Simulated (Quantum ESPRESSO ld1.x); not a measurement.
The numbers below are computed, except where a source is named.
Species: the astatine ion At4+. Configuration: [Hg] 6p1.

Code: ld1.x of Quantum ESPRESSO 7.5. Model: Dirac Kohn-Sham, relativistic LDA (MacDonald-Vosko exchange, VWN5 correlation), spin-unpolarised, spherical densities, point nucleus; open shells are shared between the two j in proportion to 2j + 1.

Energy parts (Ry):
part                      energy
total                  -45723.09
kinetic                 53771.05
electron-nucleus      -116023.97
Hartree                 17231.88
exchange-correlation     -702.05

Orbitals (lengths in bohr, moments of r in powers of bohr; r(90%) holds 90 % of the orbital's charge):
| orbital | occ. | eigenvalue (Ry) | r(90%) | <r> | <r^2> | <r^4> | small-component weight |
|---|---|---|---|---|---|---|---|
| 1s1/2 | 2 | -6988.63 | 0.0282 | 0.01535 | 0.0003279 | 3.002e-07 | 1.05e-01 |
| 2s1/2 | 2 | -1269.71 | 0.100 | 0.06383 | 0.004892 | 0.00004229 | 2.45e-02 |
| 2p1/2 | 2 | -1221.69 | 0.0875 | 0.05218 | 0.003423 | 0.00002472 | 2.46e-02 |
| 2p3/2 | 4 | -1033.30 | 0.0998 | 0.06143 | 0.004596 | 0.00004145 | 2.14e-02 |
| 3s1/2 | 2 | -312.311 | 0.244 | 0.1659 | 0.03163 | 0.001515 | 8.30e-03 |
| 3p1/2 | 2 | -290.491 | 0.236 | 0.1565 | 0.02862 | 0.001303 | 8.25e-03 |
| 3p3/2 | 4 | -247.972 | 0.259 | 0.1733 | 0.03487 | 0.001903 | 7.32e-03 |
| 3d3/2 | 4 | -212.406 | 0.233 | 0.1500 | 0.02641 | 0.001230 | 7.22e-03 |
| 3d5/2 | 6 | -203.412 | 0.240 | 0.1551 | 0.02810 | 0.001376 | 6.98e-03 |
| 4s1/2 | 2 | -75.8873 | 0.522 | 0.3642 | 0.1499 | 0.03237 | 2.91e-03 |
| 4p1/2 | 2 | -66.2997 | 0.529 | 0.3642 | 0.1511 | 0.03371 | 2.82e-03 |
| 4p3/2 | 4 | -55.6547 | 0.578 | 0.3993 | 0.1812 | 0.04825 | 2.45e-03 |
| 4d3/2 | 4 | -40.0845 | 0.596 | 0.4006 | 0.1852 | 0.05369 | 2.25e-03 |
| 4d5/2 | 6 | -38.0886 | 0.612 | 0.4116 | 0.1953 | 0.05960 | 2.16e-03 |
| 4f5/2 | 6 | -17.6997 | 0.653 | 0.4148 | 0.2043 | 0.07868 | 1.81e-03 |
| 4f7/2 | 8 | -17.2226 | 0.662 | 0.4207 | 0.2100 | 0.08309 | 1.78e-03 |
| 5s1/2 | 2 | -16.7193 | 1.12 | 0.7900 | 0.6988 | 0.6952 | 8.40e-04 |
| 5p1/2 | 2 | -13.2752 | 1.20 | 0.8347 | 0.7842 | 0.8959 | 7.51e-04 |
| 5p3/2 | 4 | -11.0805 | 1.32 | 0.9199 | 0.9521 | 1.324 | 6.34e-04 |
| 5d3/2 | 4 | -6.16221 | 1.61 | 1.091 | 1.359 | 2.908 | 4.51e-04 |
| 5d5/2 | 6 | -5.86782 | 1.66 | 1.125 | 1.446 | 3.295 | 4.26e-04 |
| 6s1/2 | 2 | -4.27350 | 2.57 | 1.814 | 3.661 | 18.97 | 1.82e-04 |
| 6p1/2 | 0.333333 | -3.37245 | 2.90 | 2.033 | 4.610 | 30.42 | 1.45e-04 |
| 6p3/2 | 0.666667 | -3.02709 | 3.16 | 2.222 | 5.495 | 42.89 | 1.24e-04 |
| 7s1/2 | 0 | -1.79295 | 5.06 | 3.628 | 14.61 | 290.3 | 6.01e-05 |
| 5f5/2 | 0 | -1.68527 | 3.56 | 2.262 | 6.057 | 65.36 | 1.03e-04 |
| 5f7/2 | 0 | -1.67161 | 3.60 | 2.291 | 6.202 | 68.17 | 1.00e-04 |

The highest occupied level is 6p3/2 at -41.186 eV. For comparison, the ionisation energy in NIST's Atomic Spectra Database is 50.390 eV (semi-empirical). In exact Kohn-Sham theory the highest level is minus the ionisation energy, but local and semilocal functionals leave it too shallow, through self-interaction and a potential that decays too fast; potentials with the right tail come closer. Summed over all electrons, <r^2> = 40.13 bohr^2, which gives a Langevin (diamagnetic) susceptibility term of -31.8 x 10^-6 cm^3/mol. The density falls to 0.001 e/bohr^3 at r = 3.47 bohr.

Run on one thread of a shared host, so times are rough (Intel(R) Xeon(R) Processor @ 2.60GHz): 0.52 s of CPU time, 1.8 s wall, 35 iterations on 2131 mesh points.

Beside tabulated values, note that spin-unpolarised runs miss the spin-polarisation part of the exchange energy of open shells.
